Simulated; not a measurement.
Problem. Coulomb parameter of the 4f shell of the gadolinium ion Gd2+ in the model configuration [Xe] 4f6 5d1 6p1, as a second difference U = [E(n + 0.25) + E(n - 0.25) - 2 E(n)] / (0.25)^2 with all orbitals relaxed. "Bare": the charge of the atom changes with n. "Screened": the 6p shell takes up the change at fixed total charge, which measures U(4f,4f) + U(6p,6p) - 2 U(4f,6p). All-electron calculation, scalar-relativistic Kohn-Sham, PBE, spin-unpolarised, spherical densities, finite nucleus; Fermi nuclear charge, rms radius 5.1569 fm. Program: a radial shooting solver on a logarithmic mesh with Libxc functionals. Estimate both.

Solution. U(bare) = 18.512 eV, U(screened by 6p) = 9.545 eV, against the Slater integral F0(4f,4f) = 31.126 eV with frozen orbitals.

Run times: 5 timed runs behind this took 0.16 s of wall time each, on one thread (processor not recorded).
